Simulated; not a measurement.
Pa II, 90 electrons, occupied as [Rn] 5f2 7s2. Method: Dirac Kohn-Sham, PBE, spin-unpolarised, spherical densities, point nucleus; open shells are shared between the two j in proportion to 2j + 1; speed of light set to 13703.6 atomic units (100 times the physical value, a model run); computed with a radial shooting solver on a logarithmic mesh with Libxc functionals.

Radial electron density D(r) = 4 pi r^2 rho(r):

```
   r/bohr * D(r) (the largest magnitude, 168, reaches the edge; | marks zero)
  0.00089 | *
 0.001044 | *
 0.001226 |  *
 0.001438 |   *
 0.001688 |    *
 0.001981 |     *
 0.002324 |       *
 0.002728 |         *
 0.003201 |            *
 0.003756 |               *
 0.004408 |                  *
 0.005173 |                      *
 0.006071 |                          *
 0.007124 |                              *
  0.00836 |                                  *
 0.009811 |                                    *
  0.01151 |                                     *
  0.01351 |                                     *
  0.01586 |                                    *
  0.01861 |                                   *
  0.02183 |                                   *
  0.02562 |                                    *
  0.03007 |                                        *
  0.03529 |                                             *
  0.04141 |                                                   *
  0.04859 |                                                      *
  0.05702 |                                                     *
  0.06692 |                                                  *
  0.07853 |                                              *
  0.09216 |                                              *
   0.1081 |                                                  *
   0.1269 |                                                    *
   0.1489 |                                                  *
   0.1748 |                                          *
   0.2051 |                                   *
   0.2407 |                                  *
   0.2824 |                                     *
   0.3315 |                                      *
    0.389 |                              *
   0.4565 |                    *
   0.5357 |             *
   0.6286 |           *
   0.7377 |           *
   0.8657 |         *
    1.016 |      *
    1.192 |    *
    1.399 |  *
    1.642 |  *
    1.927 | *
    2.261 |*
    2.653 |*
    3.113 *
    3.654 *
    4.288 *
    5.032 *
    5.905 *
    6.929 *
    8.131 *
    9.542 *
     11.2 *
```

D(r) has 4 maxima, at r = 0.0125, 0.0514, 0.128, 0.308 bohr, and minima at 0.0211, 0.0851, 0.226 bohr, inside which lie 1.90, 11.43, 30.89 electrons.

The run behind this took 0.3 s of wall time on one thread (processor not recorded).
